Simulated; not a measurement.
Results of a calculation; reference values are marked as such.
The mean radii <r> (bohr) of the occupied orbitals of an atom or ion are listed with their occupations. Code: a radial shooting solver on a logarithmic mesh with Libxc functionals. Model: scalar-relativistic Kohn-Sham, PBEsol, spin-unpolarised, spherical densities, finite nucleus; Fermi nuclear charge, rms radius of each element as measured or else 0.836 A^(1/3) + 0.57 fm.

orbital  occ.      <r>
1s          2  0.01434
2s          2  0.06023
2p          6  0.05563
3s          2   0.1553
3p          6   0.1588
3d         10   0.1442
4s          2   0.3379
4p          6   0.3626
4d         10   0.3774
4f         14   0.3787
5s          2   0.7142
5p          6   0.8046
5d         10   0.9608
6s          2    1.595
6p          6    1.956
7s          2    3.919

Name the element and its charge.

Answer. Z = 89, actinium, charge +1: Ac+ in [Rn] 7s2. The 1s radius gives Z: for a bare nucleus <r> = (2 gamma + 1)/(2Z) with gamma = sqrt(1 - (Z/c)^2), 0.01416 bohr for Z = 89, and screening makes it slightly larger (0.01434 here). The occupations add up to 88, and the charge is Z minus that.

The calculation behind this took 0.16 s of wall time on one thread (processor not recorded).
